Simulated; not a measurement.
Question: Coulomb parameter of the 4d shell of the molybdenum ion Mo3+ in the model configuration [Kr] 4d2 5p1, as a second difference U = [E(n + 0.5) + E(n - 0.5) - 2 E(n)] / (0.5)^2 with all orbitals relaxed. "Bare": the charge of the atom changes with n. "Screened": the 5p shell takes up the change at fixed total charge, which measures U(4d,4d) + U(5p,5p) - 2 U(4d,5p). All-electron calculation, scalar-relativistic Kohn-Sham, PBEsol, spin-unpolarised, spherical densities, point nucleus. Program: a radial shooting solver on a logarithmic mesh with Libxc functionals. Estimate both.

Answer: U(bare) = 13.066 eV, U(screened by 5p) = 2.206 eV, against the Slater integral F0(4d,4d) = 15.874 eV with frozen orbitals.

Timing: 5 timed runs behind this needed 0.16 to 0.19 s of wall time each (median 0.17 s), on one thread (processor not recorded).
